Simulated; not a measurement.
Several settings on one geometry of TiCp2(OMe) (C11H13OTi) (that of the charge 0 doublet, r2SCAN-D4/def2-SVP). The program on 2 threads of AMD EPYC 7R13 on a shared host and a share (18 GiB) of an NVIDIA H100 80GB HBM3; times are rough.

Cartesian coordinates in Å:
```
Ti 0.012 -0.004 -0.132
C 0.533 0.494 2.150
C -0.021 -0.808 2.122
C -1.361 -0.712 1.659
C -1.636 0.663 1.426
C -0.457 1.410 1.703
H 1.561 0.747 2.415
H 0.506 -1.733 2.361
H -2.060 -1.540 1.534
H -2.582 1.074 1.077
H -0.345 2.492 1.621
C 0.172 -0.070 -2.488
C -0.049 1.285 -2.127
C -1.358 1.378 -1.578
C -1.931 0.083 -1.581
C -0.979 -0.822 -2.128
H 1.101 -0.480 -2.882
H 0.652 2.110 -2.263
H -1.827 2.285 -1.195
H -2.918 -0.183 -1.202
H -1.118 -1.895 -2.270
O 1.702 -0.690 -0.237
C 2.844 -1.165 0.374
H 2.756 -1.201 1.481
H 3.718 -0.529 0.133
H 3.083 -2.190 0.027
```

Totals from different functionals, basis sets or treatments of relativity can't be compared as stabilities.

(1) Give the basis size and estimate the energy, ⟨S²⟩, dipole and time of these runs.

```json
{"run": "1", "method": "UKS ωB97X/def2-SVP", "charge": "0", "state": "doublet", "further keys": "forces asked"}
{"run": "2", "method": "UKS B3LYP5/def2-TZVP", "charge": "0", "state": "doublet", "further keys": "fitting: {mean_field: def2-universal-jkfit}; nuclear_model: gaussian; forces asked"}
{"run": "3", "method": "UKS r2SCAN0/def2-SVP", "charge": "0", "state": "doublet", "further keys": "scf: {omitted_lower_state_checks: [starts]}"}
```

Answers

(1) 
| run | functions | energy (Eh) | ⟨S²⟩ | dipole (D) | wall time |
| --- | --- | --- | --- | --- | --- |
| 1 | 264 | -1351.1540 | 0.75 | 0.70 | 21 s |
| 2 | 495 | -1351.5527 | 0.75 | 0.67 | 19 s |
| 3 | 264 | -1350.9033 | 0.76 | – | 17 s |
